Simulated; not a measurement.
Gas-phase electronic energies from the program, PBE0-D4/def2-TZVP geometries. CCSD(T)/CBS adds triple-zeta CCSD(T) − MP2 to the extrapolated MP2 energy (def2 sets, frozen cores). This one scheme is used for every species. Functionals use def2-TZVPP. B3LYP here is the variant with VWN-RPA as its local correlation; programs differ in this. Each species was taken in one conformer, which may not be the lowest.

Reaction (ligand exchange at a B–O bond): `NBOC[SiH2]F` + `N=CO` → `NB/N=C/O` + `OC[SiH2]F`

`NBOC[SiH2]F`:

Cartesian coordinates in Å:
```
N -2.032 0.106 -1.271
B -1.722 -0.567 -0.083
O -0.487 -0.517 0.506
C 0.566 0.240 -0.070
Si 2.033 0.027 1.082
F 3.266 0.866 0.489
H -1.387 0.676 -1.790
H -2.946 0.052 -1.681
H -2.553 -1.226 0.470
H 0.810 -0.119 -1.079
H 0.295 1.301 -0.158
H 1.719 0.559 2.429
H 2.437 -1.397 1.156
```

`N=CO`:

```xyz
6

N    -0.959   -0.393    0.043
C     0.248   -0.064    0.174
O     0.825    0.852   -0.609
H    -1.225   -1.100    0.719
H     0.966   -0.452    0.900
H     0.144    1.157   -1.227
```

`NB/N=C/O`:

Cartesian coordinates in Å:
```
N -1.573 0.959 -0.928
B -0.443 0.160 -0.775
N 0.140 0.016 0.545
C 1.161 -0.712 0.667
O 1.775 -0.913 1.832
H -2.032 1.107 -1.808
H -1.993 1.436 -0.147
H 0.019 -0.389 -1.744
H 1.668 -1.260 -0.134
H 1.280 -0.404 2.491
```

`OC[SiH2]F`:

Z-matrix (Å, degrees):
```
C
Si 1 1.876
O 1 1.422 2 111.4
H 1 1.095 2 109.6 3 -117.9
H 1 1.100 2 111.0 3 125.2
F 2 1.608 1 106.2 3 -54.9
H 2 1.486 1 112.2 3 -172.8
H 2 1.482 1 111.8 3 61.8
H 3 0.961 1 108.4 2 58.0
```

```tsv
level	ΔE (kJ/mol)	difference from CCSD(T)/CBS
PBE-D4	41.3	-9.9
r2SCAN-D4	45.9	-5.3
PBE0-D4	44.0	-7.2
B3LYP-D4	48.1	-3.1
ωB97X-V	49.7	-1.5
ωB97M-V	48.6	-2.6
B2PLYP	48.2	-3.0
PBE	40.1	-11.1
r2SCAN	45.4	-5.8
PBE0	42.8	-8.4
B3LYP	46.3	-4.9
HF/def2-TZVPP	52.1	0.9
MP2/def2-TZVPP	49.4	-1.8
SCS-MP2/def2-TZVPP	51.3	0.1
CCSD/def2-TZVPP	52.6	1.4
CCSD(T)/def2-TZVPP	51.5	0.3
HF/def2-QZVPP	52.6	1.4
MP2/def2-QZVPP	49.4	-1.8
SCS-MP2/def2-QZVPP	51.2	0.0
HF/CBS(def2)	52.7	1.5
MP2/CBS(def2)	49.1	-2.1
CCSD/CBS(def2)	52.3	1.1
CCSD(T)/CBS	51.2	0
```

Largest T1 diagnostic among the species: 0.015.

CCSD(T)/CBS has its own doubt, a few kJ/mol and more with outer-core shells, so smaller differences from it don't rank the levels.

Wall-clock times of runs on species here (6 to 13 atoms): PBE-D4/def2-TZVPP single point (4 runs), 0.9 to 3.2 s each on 2 threads, plus one NVIDIA H100 GPU for one of the runs; wB97X-V/def2-TZVPP single point (4 runs), 2.6 to 10 s each on 2 threads, plus one NVIDIA H100 GPU for one of the runs; MP2/def2-QZVPP single point (3 runs), 4.2 to 28 s each on 2 threads, plus one NVIDIA H100 GPU for one of the runs; CCSD(T)/def2-QZVPP single point, 9.2 min on 2 threads. They ran on various AMD EPYC and Arm Neoverse processors. The hosts and some GPUs were shared with other jobs. The program was a development build.
